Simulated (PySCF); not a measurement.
What settings do to a single point of [La(HCN)]3+

The sound run of [La(HCN)]3+ (singlet) uses PySCF 2.14.0, RKS PBE0, La lcecp-1-SVP with ECP46, N def2-SVP, C def2-SVP, H def2-SVP; non-relativistic Hamiltonian with scalar-relativistic core potentials where named; density fitting; no spin-orbit coupling, grid (50, 194), threshold 1e-8 Eh and 55 cycles, at the relaxed geometry:

```xyz
4

La    0.0000    0.0000   -0.3478
N     0.0000    0.0000    2.0204
C     0.0000    0.0000    3.1846
H     0.0000    0.0000    4.2969
```

There La1 has a Mulliken charge of 2.58 e and the dipole about the centre of mass is 3.43 D. Each run below changes one thing and starts from free metal ions and neutral atoms unless it says otherwise; with 55 cycles, smearing, a level shift and second-order steps follow where DIIS fails, and their cycles count. Energy shifts count from the sound run. On f atoms grids over 110 angular points are at least (60, 302).

| change | outcome | cycles | energy shift (eV) | largest force component (eV/Å) | charge on La1 (e) | dipole about the centre of mass (D) |
| --- | --- | --- | --- | --- | --- | --- |
| cycle limit 8 | not converged | 8 | – | – | – | – |
| threshold 0.001 | converged | 7 | 0.0007 | 0.12 | 2.58 | 3.43 |

(1) One further run converged with energy shift (eV) 0.31, largest force component (eV/Å) 4.91, charge on La1 (e) 2.60, dipole about the centre of mass (D) 3.42. Which change was it?
A. all coordinates × 1.05
B. grid (15, 26)
C. start from a density of up to 30 smeared cycles (not counted)

(2) And the other changes listed?

Unsound on purpose, so not properties of the compound: grid (15, 26).

Forces carry noise of the integration grid, about 0.01 to 0.03 eV/Å.

Answers

(1) A.

(2) 
| change | outcome | cycles | energy shift (eV) | largest force component (eV/Å) | charge on La1 (e) | dipole about the centre of mass (D) |
| --- | --- | --- | --- | --- | --- | --- |
| start from a density of up to 30 smeared cycles (not counted) | converged | 6 | 0.0000 | 0.00 | 2.58 | 3.43 |
| grid (15, 26) | converged | 10 | 0.73 | 6.61 | 2.53 | 3.20 |

Timing: 7 timed runs behind this (inputs of 4 atoms; 1 unconverged or failed) lasted 0.3 to 6.8 s of wall time each (median 0.9 s), on 2 threads of AMD EPYC 9B45 (Zen 5). The hosts were shared with other jobs.
